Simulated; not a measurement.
Geometry (Å), basis def2-TZVPD:
```xyz
3

Cd     0.00000     0.00000     0.00000
Cl     0.00000     0.00000     2.31670
Cl     0.00000     0.00000    -2.31670
```

Output of a run of the program:

```
WARN dft: RAYON_NUM_THREADS=1 ignored (pool sized by the plan → 1); use --threads N
Functional definition: wB97X-V
integrals: 0.09 GiB planned
963 factors; their error is unknown
integrals: 0.12 GiB planned
189 factors; integrals over basis functions are off by at most 5.0e-5 eV
mean field: 1.01 GiB planned
mean field evaluation 1: about -29595.0534 eV, gradient 2.4e1 eV
mean field evaluation 2: about -29596.2018 eV, gradient 2.2e1 eV
mean field evaluation 4: about -29597.7433 eV, gradient 8.3e-1 eV
mean field evaluation 8: about -29597.8343 eV, gradient 1.4e-1 eV
mean field evaluation 16: about -29597.8344 eV, gradient 1.0e-4 eV
mean field evaluation 32: about -29597.8478 eV, gradient 3.1e-6 eV
mean field -29597.84783178 eV, -1087.7008456761 hartree, gradient 2.6e-6 eV, S^2 0.756230; 6 other end points of the search recorded, 0 dependent functions left out
the calculation of the forces begins
reference -29597.84782913 eV, -1087.7008455785 hartree; 27, 26 occupied and 105, 106 virtual orbitals, 963 factors
WARN: the results are in doubt because the forces break the atoms' symmetry
Total energy: -29597.84782913 eV, -1087.7008455785 hartree
Atom 0 at     0.000000     0.000000     0.000000 Å, force     0.000000     0.000000    -2.195440 eV/Å
Atom 1 at     0.000000     0.000000     2.316705 Å, force     0.000000    -0.000000     0.856320 eV/Å
Atom 2 at    -0.000000    -0.000000    -2.316705 Å, force    -0.000000    -0.000000     1.339120 eV/Å
Dipole moment:     0.000000     0.000000     1.084999 e Å
In doubt: the forces break the atoms' symmetry
```

**Question.** Write an input that produces this run.

**Answer.** One answer among several that fit: 
Input:
```yaml
crystal:
  periodic: [false, false, false]
  atoms:
    - {symbol: Cd, position_ang: [0.00000000, 0.00000000, 0.00000000]}
    - {symbol: Cl, position_ang: [0.00000000, 0.00000000, 2.31670480]}
    - {symbol: Cl, position_ang: [-0.00000000, -0.00000000, -2.31670480]}
basis:
  gaussian:
    orbitals: def2-TZVPD
hamiltonian:
  xc: {name: wB97X-V}
total_charge: 1
magnetization: {spin_polarized: true, initial_magnetization: 1}
output: {forces: true}
```
